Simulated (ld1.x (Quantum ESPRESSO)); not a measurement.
# LDA (PZ) RRKJ dataset for Pu, scalar-relativistic all-electron reference.

Pu (Z = 94), norm-conserving RRKJ (Kleinman–Bylander form), made with ld1.x (Quantum ESPRESSO) 7.5 (LDA (PZ), scalar-relativistic). Core [Xe] 4f14 5d10, reference 5f6 6s2 6p6 6d0 7s2 7p0. Waves: 6s (bound): rc 0.75 bohr; 6p (bound): rc 2.35 bohr; 5f (bound): rc 1.55 bohr; 6d (bound, empty): rc 4.00 bohr. Local part: the d channel. Core correction: none. rho0 = 0.005.

Occupied shells without a wave of their own: 7s. They enter only through the test configuration that unscreens the potential.

All-electron outer shells of the reference configuration (LDA (PZ), scalar-relativistic, ld1.x):

```csv
shell,level (eV),outermost node (bohr),outermost maximum (bohr)
5p,-222.98,0.39,0.67
5d,-106.01,0.41,0.76
6s,-49.25,0.75,1.29
6p,-22.54,0.85,1.56
7s,-4.04,1.69,3.43
5f,-2.13,0.42,0.99
6d,-1.49,1.03,2.48
7p,-1.03,2.18,5.11
```

Problem. Does this generation succeed?

Solution. No. ld1.x (Quantum ESPRESSO) 7.5 stopped with "compute_chi: n is too large": the Bessel-function wave could not be built (negative determinant in compute_phi), and the routine for χ then failed on it.

The run behind this lasted 0.27 s of wall time on one thread (processor not recorded).
